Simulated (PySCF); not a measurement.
**Electron correlation in At (astatine, neutral)**

[Xe] 4f14 5d10 6s2 6p5, 2P determinant. Calculation: PySCF 2.14, in aug-cc-pVDZ-PP with ECP60MDF (5s4p3d, 32 functions); scalar relativity through the core potential. Frozen: 5s2 5p6 5d10; 7 electrons correlated.

MP2 pair energies summed by pair of shells (mhartree):

| pair | energy | share (%) |
| --- | --- | --- |
| 6p-6p | -47.89 | 67.6 |
| 6s-6p | -19.39 | 27.4 |
| 6s-6s | -3.52 | 5.0 |

Total MP2 correlation energy: -70.80 mhartree.

Same-spin part -18.39 and opposite-spin part -52.40 mhartree; SCS-MP2 scales them by 1/3 and 6/5 to -69.01 mhartree.

```
  level  correlation energy (mhartree)
   CCSD                         -82.08
    (T)                          -1.21
CCSD(T)                         -83.29
```

Diagnostics: T1 = 0.0081, D1 = 0.0162, largest double amplitude 0.032.

Spin-orbit coupling, absent here, splits the open shell strongly.

Cost of the coupled-cluster step: 0.23 s of wall time on 1 thread of Neoverse-V1 (shared host), for 7 correlated electrons.

Iterations:

```
CC2 = 0
CCSD nocc = (np.int64(4), np.int64(3)), nmo = (23, 23)
frozen orbitals [[0, 1, 2, 3, 4, 5, 6, 7, 8], [0, 1, 2, 3, 4, 5, 6, 7, 8]]
max_cycle = 100
direct = 0
conv_tol = 1e-08
conv_tol_normt = 1e-06
diis_space = 8
diis_start_cycle = 0
Init t2, MP2 energy = -0.0707956761478669
Init E_corr(UCCSD) = -0.0707956761480825
cycle = 1  E_corr(UCCSD) = -0.0795821114647635  dE = -0.00878643532  norm(t1,t2) = 0.0361111
cycle = 2  E_corr(UCCSD) = -0.0813538700197019  dE = -0.00177175855  norm(t1,t2) = 0.0111707
cycle = 3  E_corr(UCCSD) = -0.0821010322544337  dE = -0.000747162235  norm(t1,t2) = 0.00447878
cycle = 4  E_corr(UCCSD) = -0.0820825708637953  dE = 1.84613906e-05  norm(t1,t2) = 0.000753877
cycle = 5  E_corr(UCCSD) = -0.082081009705211  dE = 1.56115858e-06  norm(t1,t2) = 0.000279166
cycle = 6  E_corr(UCCSD) = -0.0820825477443322  dE = -1.53803912e-06  norm(t1,t2) = 8.4923e-05
cycle = 7  E_corr(UCCSD) = -0.0820823949997073  dE = 1.52744625e-07  norm(t1,t2) = 1.97503e-05
cycle = 8  E_corr(UCCSD) = -0.0820824892388922  dE = -9.42391849e-08  norm(t1,t2) = 3.6903e-06
cycle = 9  E_corr(UCCSD) = -0.0820824837894821  dE = 5.44941016e-09  norm(t1,t2) = 7.17538e-07
UCCSD converged
E(UCCSD) = -261.4363960628045  E_corr = -0.08208248378948206
UCCSD(T) correction = -0.00120985794415424
```
